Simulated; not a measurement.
Reaction (cleavage of the Si–Si bond): `O[SiH2][SiH2]Cl` + `OC(O)F` → `O[SiH2]OC(O)F` + `[SiH3]Cl`

Gas-phase electronic energies from the program, PBE0-D4/def2-TZVP geometries. CCSD(T)/CBS adds triple-zeta CCSD(T) − MP2 to the extrapolated MP2 energy (def2 sets, frozen cores). This one scheme is used for every species. Functionals use def2-TZVPP. B3LYP here is the variant with VWN-RPA as its local correlation; programs differ in this. Each species was taken in one conformer, which may not be the lowest.

| level | ΔE (kJ/mol) | difference from CCSD(T)/CBS |
| --- | --- | --- |
| PBE-D4 | -96.9 | 25.4 |
| r2SCAN-D4 | -118.1 | 4.2 |
| PBE0-D4 | -104.0 | 18.3 |
| B3LYP-D4 | -120.2 | 2.1 |
| ωB97X-V | -121.1 | 1.2 |
| B2PLYP | -127.1 | -4.8 |
| r2SCAN | -118.1 | 4.2 |
| PBE0 | -104.7 | 17.6 |
| B3LYP | -121.6 | 0.7 |
| HF/def2-TZVPP | -142.2 | -19.9 |
| MP2/def2-TZVPP | -131.3 | -9.0 |
| CCSD(T)/def2-TZVPP | -124.6 | -2.3 |
| HF/def2-QZVPP | -143.8 | -21.5 |
| SCS-MP2/def2-QZVPP | -132.8 | -10.5 |
| HF/CBS(def2) | -144.1 | -21.8 |
| MP2/CBS(def2) | -129.0 | -6.7 |
| CCSD(T)/CBS | -122.3 | 0 |

Largest T1 diagnostic among the species: 0.012.

From PBE to PBE0 (25 % exact exchange), in def2-TZVPP and without D4, ΔE moves by −7.1 kJ/mol. In def2-TZVPP, CCSD(T) changes the Hartree–Fock value by +17.5 kJ/mol (the triples alone add +2.0 kJ/mol) and MP2 changes it by +10.9 kJ/mol.

CCSD(T)/CBS has its own doubt, a few kJ/mol and more with outer-core shells, so smaller differences from it don't rank the levels.

Wall-clock times of runs on species here (5 to 11 atoms): PBE-D4/def2-TZVPP single point (4 runs), 1.1 to 2.9 s each on 2 to 4 threads; r2SCAN-D4/def2-TZVPP single point (4 runs), 2.9 to 6 s each on 2 to 4 threads; CCSD(T)/def2-QZVPP single point, 24 s on 2 threads; PBE0-D4/def2-TZVP vibrational analysis (3 runs), 13 to 93 s each on 2 threads. The processor was Arm Neoverse V1 (where recorded). Some hosts were shared, so the times are rough. The program was a development build.
